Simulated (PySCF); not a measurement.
Spectra and structures to be paired. Theory: TDDFT CAM-B3LYP/def2-SVPD, vertical, gas phase, core orbitals frozen in the response in PySCF. Geometries: GFN2-xTB; one conformer of each isolated species. Triplets are in the Tamm–Dancoff approximation. Ions are computed without counter-ions or solvent.

A. `FC1(F)CC1`
B. `C1C(CC1Cl)=O`
C. `[SiH3][PH3+]`
D. `CCC1[C@@H](F)[C@@H]1F`
E. `C/C(=C/F)[C@H](C)F`

Lowest singlet levels (six at most, fewer where fewer were computed) with oscillator strengths:

1. 147 nm (f 0.005 summed over 2 states); 136 nm (f 0.012 summed over 2 states); 135 nm (f 0.246); 133 nm (f 0.000); 130 nm (f 0.029 summed over 2 states); T1 7.76 eV
2. 152 nm (f 0.019); 145 nm (f 0.000); 141 nm (f 0.002); 137 nm (f 0.007); 132 nm (f 0.015); 127 nm (f 0.000); T1 8.05 eV
3. 178 nm (f 0.012); 172 nm (f 0.302); 164 nm (f 0.041); 158 nm (f 0.004); 150 nm (f 0.005); 147 nm (f 0.003); T1 4.36 eV
4. 164 nm (f 0.002); 157 nm (f 0.003); 150 nm (f 0.003); 144 nm (f 0.012); 143 nm (f 0.010); 139 nm (f 0.014); T1 7.16 eV
5. 290 nm (f 0.000); 181 nm (f 0.002); 177 nm (f 0.001); 172 nm (f 0.018); 162 nm (f 0.004); 157 nm (f 0.002); T1 3.75 eV

Question: Match each spectrum to its molecule.

Answer: 1 = C, 2 = A, 3 = E, 4 = D, 5 = B.
- A: S1 at 8.18 eV, HOMO→LUMO (95%); Löwdin shares by element: HOMO carbon 62%, fluorine 15% or more (atoms not listed hold the other 23%); LUMO carbon 54%, hydrogen 9% or more (atoms not listed hold the other 37%); HOMO -9.86 and LUMO 1.42 eV; point group C2v, 2 of its 6 listed states under f = 0.0005.
- B: S1 at 4.28 eV, HOMO→LUMO (91%); S1 has the pattern of n→π* at C=O; HOMO -9.04 and LUMO -0.03 eV; point group Cs, 1 of its 6 listed states under f = 0.0005.
- C: S1 at 8.44 eV, HOMO-1→LUMO (89%); Löwdin shares by element: HOMO (one of a set within 0.03 eV) phosphorus 44%, silicon 28%, hydrogen 11% or more (atoms not listed hold the other 18%); LUMO silicon 41%, phosphorus 21%, hydrogen 15% or more (atoms not listed hold the other 23%); HOMO -17.06 and LUMO -4.75 eV; point group C3v, 1 of its 8 listed states under f = 0.0005.
- D: S1 at 7.54 eV, HOMO→LUMO (58%), HOMO→LUMO+1 (18%), HOMO→LUMO+4 (8%); Löwdin shares by element: HOMO carbon 45% or more, fluorine 30% (atoms not listed hold the other 25%); LUMO carbon 30% or more, hydrogen 8% or more, fluorine 8% or more (atoms not listed hold the other 54%); HOMO -9.58 and LUMO 1.29 eV.
- E: S1 at 6.95 eV, HOMO→LUMO (80%), HOMO→LUMO+2 (12%); Löwdin shares by element: HOMO carbon 68% or more, fluorine 14% or more (atoms not listed hold the other 18%); LUMO carbon 45% or more, hydrogen 6% or more (atoms not listed hold the other 49%); HOMO -8.67 and LUMO 1.26 eV.

Timing: 5 timed runs behind this (TDDFT CAM-B3LYP/def2-SVPD; inputs of 8 to 15 atoms) needed 4.5 to 86 s of wall time each (median 22 s), on one thread of Arm Neoverse N1 or Arm Neoverse V1 (where recorded). Some hosts were shared with other jobs, which can slow a run.
